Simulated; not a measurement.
Task: The table gives one normalised radial function P(r) = r R(r) (large component) of Md52+ in [Kr] 4d10 4f3 (r in bohr). Calculated with a radial shooting solver on a logarithmic mesh with Libxc functionals: Dirac Kohn-Sham, PBE, spin-unpolarised, spherical densities, finite nucleus; open shells fill j = l - 1/2 first; Fermi nuclear charge, rms radius 5.89 fm (estimated from 0.836 A^(1/3) + 0.57 fm).

r	P
0.001151	0.0001
0.001287	0.0001
0.001452	0.0002
0.001637	0.0002
0.001845	0.0003
0.002081	0.0005
0.002346	0.0006
0.002645	0.0009
0.002982	0.0013
0.003362	0.0018
0.003791	0.0025
0.004274	0.0035
0.004819	0.0049
0.005434	0.0068
0.006127	0.0094
0.006908	0.0129
0.007788	0.0178
0.008711	0.0239
0.009822	0.0327
0.01107	0.0445
0.01249	0.0602
0.01408	0.0810
0.01587	0.1083
0.0179	0.1438
0.02018	0.1892
0.02275	0.2466
0.02565	0.3180
0.02892	0.4051
0.03261	0.5089
0.03677	0.6294
0.04146	0.7645
0.04674	0.9093
0.0527	1.0555
0.05895	1.1825
0.06646	1.2922
0.07494	1.3547
0.08449	1.3467
0.09526	1.2454
0.1074	1.0330
0.1211	0.7018
0.1365	0.2599
0.154	-0.2650
0.1736	-0.8247
0.1957	-1.3555
0.2207	-1.7877
0.2488	-2.0604
0.2805	-2.1366
0.3163	-2.0154
0.3566	-1.7338
0.3989	-1.3839
0.4497	-0.9872
0.5071	-0.6327
0.5717	-0.3605
0.6446	-0.1800
0.7268	-0.0776
0.8195	-0.0284
0.9239	-0.0086

Which n and l does it have? It may be an empty orbital.

Result: n = 4, l = 2: the number of nodes gives n - l - 1 = 1, the rise at small r points to l (this Dirac orbital starts outside the nucleus as r^gamma with gamma = sqrt((l + 1)^2 - (Z/c)^2) = 2.91; the j = 5/2 orbital of l + 1 starts with the same power, but with a smaller coefficient, and then steepens), and the extent must fit the shell. The curve is that of 4d5/2; the two j differ most near the nucleus, where j = l - 1/2 has the larger amplitude, and in heavy atoms j = l - 1/2 is also the more compact. 4d5/2: eigenvalue -3224.2 eV, 1 radial node at r = 0.145 bohr, <r> = 0.286 bohr, 90 % of the charge inside 0.417 bohr.

The run behind this took 0.1 s of wall time on one thread (processor not recorded).
